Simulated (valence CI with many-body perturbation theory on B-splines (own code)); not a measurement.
## Questions on Bh92+

Method: relativistic CI+MBPT: five valence electrons over a frozen Dirac-Fock core [Ne], radial functions for each j: 9 s, 9 p, 8 d, 6 f, 3 g, 1 h, with the one-electron correlation potential Σ1 (screened to all orders), the two-electron term Σ2, the three-electron term Σ3, Breit, model QED; selected single and double excitations, second order for the rest (own B-spline code, finite nucleus).

The last digits are not significant, and no measured levels were compared; by estimate large intervals hold to a few tenths of a per cent, small ones and those within an open d or f shell to about a per cent. Among the levels kept, up to 620 cm⁻¹ of a level comes from second order outside the variational space, and about a tenth of that is noise between levels of different J, which matters for small intervals.

Levels are named by their leading jj configuration (3d3/2^4 stands for four electrons in 3d with j = 3/2), which in mixed levels can hold well under half, so a name can repeat and another be missing.

Rates and lifetimes use the calculated energies. Strong lines usually hold to 10 to 20 %, long lifetimes can be off by a factor of two.

Q: What is the ground level?

A: (3s^2 3p1/2^2 3p3/2) J=3/2, composition 50 % 3s²3p³ ²P° + 28 % 3s²3p³ ²D° + 23 % 3s²3p³ ⁴S°, g = 1.308.

Q: What are the static dipole polarisabilities of the lowest levels?

A: (3s^2 3p1/2^2 3p3/2) J=3/2 0.000345 (tensor 1.9e-05) bohr³, of which the core gives 7.76e-06.

Q: What is the ionisation energy?

A: 14503 eV; NIST lists 14500 ± 400 eV (theoretical).

Q: Among levels below 3635.9 eV, which E1 lines absorb most strongly from the ground level?

A: to (3s^2 3p1/2 3p3/2 3d3/2) J=3/2 at 0.4505 nm, f = 0.747; to (3s^2 3p1/2 3p3/2 3d3/2) J=5/2 at 0.4561 nm, f = 0.504; to (3s^2 3p1/2 3p3/2 3d3/2) J=1/2 at 0.4519 nm, f = 0.249.

Q: Where does the other parity begin?

A: At (3s^2 3p1/2^2 3d3/2) J=3/2, 372.4 eV.

Q: How well does LS coupling describe the low levels?

A: Among the lowest 20 levels the leading LS term, summed over configurations, holds 48 % on average. For single configurations the figures are 45 % in LS and 89 % in jj coupling. Terms mix most in the J = 7/2 level at 2989.8 eV, where the leading one holds 28 %.

Q: Name the longest-lived excited levels whose lifetime is computed, and their main decay.

A: (3s^2 3p1/2 3p3/2 3d5/2) J=9/2 at 3106.1 eV lives 144 ps, mostly by E2 to (3s^2 3p1/2^2 3d5/2) J=5/2; (3s^2 3p1/2 3p3/2 3d3/2) J=7/2 at 2662.2 eV lives 69.5 ps, mostly by E2 to (3s^2 3p1/2^2 3d3/2) J=3/2.

The calculation behind this took 2.8 min of wall time on one thread of Arm Neoverse V1. The host was shared with other jobs.
